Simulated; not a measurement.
Program: an electronic-structure code. Geometries: PBE0-D4/def2-TZVP. ΔE: electronic, gas phase. CBS: MP2 limit from def2 TZ/QZ plus the TZ coupled-cluster correction, frozen cores. DFT in def2-TZVPP. One conformer a species, not always the lowest.

Consider the substitution at a C–O bond: `C#COCC` + `CN[SiH3]` → `C#CN(C)[SiH3]` + `CCO`.

```
          level  ΔE (kcal/mol)
      revPBE-D4           -9.2
         B97M-V           -7.8
       BHLYP-D4           -8.8
         revPBE           -7.7
           BLYP           -7.3
        r2SCAN0           -8.6
   MP2/def2-SVP           -9.4
CCSD/def2-TZVPP           -9.0
```

**Question.** What does CCSD(T)/CBS give? (Estimate.)

**Answer.** The calculation gave: -9.4 kcal/mol. The listed levels differ from it by 0.2, 1.6, 0.6, 1.7, 2.1, 0.8, 0.0, 0.4 kcal/mol.

Largest T1 diagnostic among the species: 0.012.

The D4 term adds −1.1 kcal/mol with B3LYP and −0.6 kcal/mol with PBE0; it sums over pairs of atoms, weighted by their polarisabilities, and B3LYP, whose exchange is more repulsive, gets the larger term. In def2-TZVPP, CCSD(T) changes the Hartree–Fock value by −2.1 kcal/mol (the triples alone add −0.2 kcal/mol) and MP2 changes it by −3.2 kcal/mol.

CCSD(T)/CBS has its own doubt, a few kJ/mol and more with outer-core shells, so smaller differences from it don't rank the levels.

B3LYP here is the variant with VWN-RPA as its local correlation; programs differ in this.

Wall times of runs on species here (9 to 12 atoms): revPBE-D4/def2-TZVPP single point (4 runs), 1.7 to 3.7 s each; BHLYP-D4/def2-TZVPP single point (4 runs), 2.3 to 4.6 s each; B97M-V/def2-TZVPP single point (4 runs), 5.5 to 11 s each; PBE0-D4/def2-TZVP vibrational analysis (4 runs), 63 s to 2.8 min each. They ran on 2 to 4 threads of AMD EPYC 7R13 or Arm Neoverse V2 (where recorded). Some hosts were shared, and the program was a development build.
